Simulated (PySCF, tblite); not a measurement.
Isomers of C5H11ClSi2. Level: GFN2-xTB in tblite, geometry and Hessian alike; calculated harmonic values, unscaled, isolated species. The method is semi-empirical: single wavenumbers can be off by several per cent or more. Modes of hydrogen on silicon can be 10 to 20 % off. One conformer each.

Electronic energies: PBE0/pcSseg-1 single points on the GFN2-xTB geometries (PySCF, gas phase).

```
                      SMILES  electronic energy, lowest = 0 (kcal/mol)
 ClC[SiH2][C@@H]1C=C[SiH2]C1                                      17.2
C=C(Cl)[C@H]1C[SiH2]C[SiH2]1                                      10.5
 CC1=C[SiH2][C@@H]1[SiH2]CCl                                      28.3
  CC1=C[SiH2][C@H]1C[SiH2]Cl                                       0.0
```

Question: How do GFN2-xTB zero-point energies change the relative energies?

Answer: 
| SMILES | ZPE (kcal/mol) | of it from modes above 1550 cm⁻¹ | electronic (kcal/mol) | with ZPE, lowest = 0 (kcal/mol) | lowest mode (cm⁻¹) | rings |
| --- | --- | --- | --- | --- | --- | --- |
| CC1=C[SiH2][C@H]1C[SiH2]Cl | 86.0 | 45.1 | 0.0 | 0.0 | 31 | 1 |
| C=C(Cl)[C@H]1C[SiH2]C[SiH2]1 | 86.0 | 45.5 | 10.5 | 10.6 | 35 | 1 |
| ClC[SiH2][C@@H]1C=C[SiH2]C1 | 86.0 | 45.2 | 17.2 | 17.2 | 35 | 1 |
| CC1=C[SiH2][C@@H]1[SiH2]CCl | 85.0 | 45.2 | 28.3 | 27.3 | 36 | 1 |

The zero-point energies span 1.0 kcal/mol, from `CC1=C[SiH2][C@@H]1[SiH2]CCl` to `C=C(Cl)[C@H]1C[SiH2]C[SiH2]1`. The order is unchanged.

Question: And how do the electronic energies of GFN2-xTB itself compare?

Answer: `CC1=C[SiH2][C@H]1C[SiH2]Cl` 0.0; `C=C(Cl)[C@H]1C[SiH2]C[SiH2]1` 16.6; `ClC[SiH2][C@@H]1C=C[SiH2]C1` 23.8; `CC1=C[SiH2][C@@H]1[SiH2]CCl` 35.8 kcal/mol, lowest = 0. Against the energies above, taken from the same isomer `CC1=C[SiH2][C@H]1C[SiH2]Cl`, the largest difference is 7.5 kcal/mol.

Question: What do entropy and thermal enthalpy add at 298.15 K and 1 bar (rigid rotor, harmonic oscillator, one conformer each)?

Answer: 
| SMILES | point group | symmetry number | S (cal/(mol K)) | H − H(0) (kcal/mol) | ZPE + H − H(0) − TS (kcal/mol) |
| --- | --- | --- | --- | --- | --- |
| CC1=C[SiH2][C@H]1C[SiH2]Cl | C1 | 1 | 107.0 | 7.77 | 61.9 |
| C=C(Cl)[C@H]1C[SiH2]C[SiH2]1 | C1 | 1 | 102.0 | 7.27 | 62.9 |
| ClC[SiH2][C@@H]1C=C[SiH2]C1 | C1 | 1 | 105.6 | 7.45 | 61.9 |
| CC1=C[SiH2][C@@H]1[SiH2]CCl | C1 | 1 | 109.0 | 7.96 | 60.5 |

Wall time of the runs with 19 atoms in the input: PBE0/pcSseg-1 NMR shielding in PySCF (4 runs), 68 s to 2 min each. They ran on one thread of various AMD EPYC, Arm Neoverse and Intel Xeon processors. The hosts were shared with other jobs.
